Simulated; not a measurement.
Trial structure: Se2Zn2, start arrangement: centred triangle, atoms in the order Zn-Se-Zn-Se.

```xyz
4

Zn     0.0000     0.0000     0.0000
Se     2.3778     0.0000     0.0000
Zn    -1.1889     2.0592     0.0000
Se    -1.1889    -2.0592     0.0000
```
Charge 0, spin multiplicity 1.

Calculation: PBE-D3(BJ)/def2-TZVP, restricted.

After 10 energy evaluations the energy has fallen by 29.5 kcal/mol and the atoms rearrange to a network that is planar, 4 bonds (2 Se with 2 neighbours, 1 Zn with 1 neighbour, 1 Zn with 3 neighbours). Against the start: Newly counted as bonds: Se2–Se4 (4.12 → 2.54 Å). The end point (C2v): minimum.

Final geometry:
```xyz
4

Zn    -0.1803     0.3123     0.0000
Se     1.8968    -0.7420     0.0000
Zn    -1.4107     2.4433     0.0000
Se    -0.3059    -2.0137     0.0000
```

Another start of this set ends 42.5 kcal/mol lower at this level (planar, 5 bonds (2 Se with 2 neighbours, 2 Zn with 3 neighbours); D2h). The multiplicity was held at 1; other spin states were not compared, and one may lie lower. Bonds are judged by distance (1.2 times the sum of covalent radii, 1.32 for bridging hydrogen, 1.5 where pieces are held stiffly; atoms across a flat four-ring of two O, N, S or halogen bridges, and doubly bridged s-block atoms, are not joined).
